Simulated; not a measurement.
Isolated molecules relaxed with PBE0-D4/def2-TZVP; ΔE leaves out vibrations. CCSD(T)/CBS is the MP2 limit (def2-TZVPP, def2-QZVPP) plus CCSD(T) − MP2 in def2-TZVPP, frozen cores. DFT in def2-TZVPP. B3LYP here is the variant with VWN-RPA as its local correlation; programs differ in this. def2 core potentials past Kr. For Sn outer-core shells are correlated without core-valence functions, which leaves a few kJ/mol of doubt a bond. Scalar relativity is left out up to krypton. One conformer a species, not always the lowest.

Consider the substitution at a C–O bond: `C[O][Zn][O]C` + `[OH][SnH]([OH])[Cl]` → `C[O][SnH]([OH])[Cl]` + `C[O][Zn][OH]`.

`C[O][Zn][O]C`:

Cartesian coordinates in Å:
```
C 0.482 1.836 -1.977
O -0.139 0.595 -1.785
Zn 0.055 -0.443 -0.373
O 0.267 -1.627 0.917
C -0.498 -1.705 2.088
H 0.159 2.238 -2.944
H 0.211 2.573 -1.209
H 1.578 1.766 -2.001
H -0.432 -0.797 2.702
H -0.121 -2.537 2.693
H -1.561 -1.899 1.890
```

`[OH][SnH]([OH])[Cl]`:

Z-matrix (Å, degrees):
```
Sn
O 1 1.941
Cl 1 2.324 2 109.6
O 1 1.948 2 107.4 3 -113.1
H 1 1.688 2 108.3 3 122.6
H 2 0.961 1 113.2 3 71.2
H 4 0.961 1 112.3 2 119.9
```

`C[O][SnH]([OH])[Cl]`:

```xyz
10

C     0.830    1.536   -0.054
O    -0.196    0.698   -0.537
Sn   -0.735   -0.924    0.392
O    -1.562   -2.016   -0.979
Cl    1.238   -1.911    1.124
H     0.525    2.081    0.848
H     1.750    0.984    0.170
H     1.053    2.270   -0.832
H    -1.816   -0.730    1.679
H    -1.085   -1.989   -1.813
```

`C[O][Zn][OH]`:

```xyz
8

C     0.450    0.178    1.474
O     0.314    0.842    0.248
Zn   -0.190    0.100   -1.271
O    -0.562   -0.541   -2.873
H     0.792    0.901    2.223
H     1.189   -0.634    1.441
H    -0.497   -0.245    1.836
H    -1.496   -0.601   -3.079
```

```json
{"level": "PBE-D4", "ΔE (kcal/mol)": "-1.3", "difference from CCSD(T)/CBS": "0.9"}
{"level": "r2SCAN-D4", "ΔE (kcal/mol)": "-1.1", "difference from CCSD(T)/CBS": "1.1"}
{"level": "PBE0-D4", "ΔE (kcal/mol)": "-1.2", "difference from CCSD(T)/CBS": "1.0"}
{"level": "B3LYP-D4", "ΔE (kcal/mol)": "-1.4", "difference from CCSD(T)/CBS": "0.8"}
{"level": "ωB97X-V", "ΔE (kcal/mol)": "-1.3", "difference from CCSD(T)/CBS": "0.9"}
{"level": "ωB97M-V", "ΔE (kcal/mol)": "-1.4", "difference from CCSD(T)/CBS": "0.8"}
{"level": "B2PLYP", "ΔE (kcal/mol)": "-1.2", "difference from CCSD(T)/CBS": "1.0"}
{"level": "PBE", "ΔE (kcal/mol)": "-0.8", "difference from CCSD(T)/CBS": "1.4"}
{"level": "r2SCAN", "ΔE (kcal/mol)": "-1.0", "difference from CCSD(T)/CBS": "1.2"}
{"level": "PBE0", "ΔE (kcal/mol)": "-0.8", "difference from CCSD(T)/CBS": "1.4"}
{"level": "B3LYP", "ΔE (kcal/mol)": "-0.7", "difference from CCSD(T)/CBS": "1.5"}
{"level": "HF/def2-TZVPP", "ΔE (kcal/mol)": "-0.3", "difference from CCSD(T)/CBS": "1.9"}
{"level": "MP2/def2-TZVPP", "ΔE (kcal/mol)": "-2.1", "difference from CCSD(T)/CBS": "0.1"}
{"level": "SCS-MP2/def2-TZVPP", "ΔE (kcal/mol)": "-1.8", "difference from CCSD(T)/CBS": "0.4"}
{"level": "CCSD/def2-TZVPP", "ΔE (kcal/mol)": "-1.5", "difference from CCSD(T)/CBS": "0.7"}
{"level": "CCSD(T)/def2-TZVPP", "ΔE (kcal/mol)": "-1.7", "difference from CCSD(T)/CBS": "0.5"}
{"level": "HF/def2-QZVPP", "ΔE (kcal/mol)": "-0.4", "difference from CCSD(T)/CBS": "1.8"}
{"level": "MP2/def2-QZVPP", "ΔE (kcal/mol)": "-2.4", "difference from CCSD(T)/CBS": "-0.2"}
{"level": "SCS-MP2/def2-QZVPP", "ΔE (kcal/mol)": "-2.1", "difference from CCSD(T)/CBS": "0.1"}
{"level": "HF/CBS(def2)", "ΔE (kcal/mol)": "-0.4", "difference from CCSD(T)/CBS": "1.8"}
{"level": "MP2/CBS(def2)", "ΔE (kcal/mol)": "-2.6", "difference from CCSD(T)/CBS": "-0.4"}
{"level": "CCSD/CBS(def2)", "ΔE (kcal/mol)": "-2.0", "difference from CCSD(T)/CBS": "0.2"}
{"level": "CCSD(T)/CBS", "ΔE (kcal/mol)": "-2.2", "difference from CCSD(T)/CBS": "0"}
```

Largest T1 diagnostic among the species: 0.017.

In def2-TZVPP, CCSD(T) changes the Hartree–Fock value by −1.4 kcal/mol (the triples alone add −0.2 kcal/mol) and MP2 by −1.8 kcal/mol.

Wall-clock times of runs on species here (7 to 11 atoms): PBE-D4/def2-TZVPP single point (4 runs), 1.8 to 5.5 s each on 2 to 4 threads; r2SCAN-D4/def2-TZVPP single point (4 runs), 3.3 to 9.6 s each on 2 to 4 threads; B97M-V/def2-TZVPP single point (3 runs), 7 to 11 s each on 2 to 4 threads; MP2/def2-QZVPP single point (2 runs), 6 to 14 s each on 2 threads, plus one NVIDIA H100 GPU for one of the runs; PBE0-D4/def2-TZVP relaxation (4 runs), 19 s to 1.7 min each on 2 to 4 threads, plus one NVIDIA H100 GPU for one of the runs; PBE0-D4/def2-TZVP vibrational analysis (3 runs), 81 s to 3 min each on 2 to 4 threads. They ran on various AMD EPYC and Arm Neoverse processors (where recorded). Some hosts and some GPUs were shared with other jobs. The program was a development build.
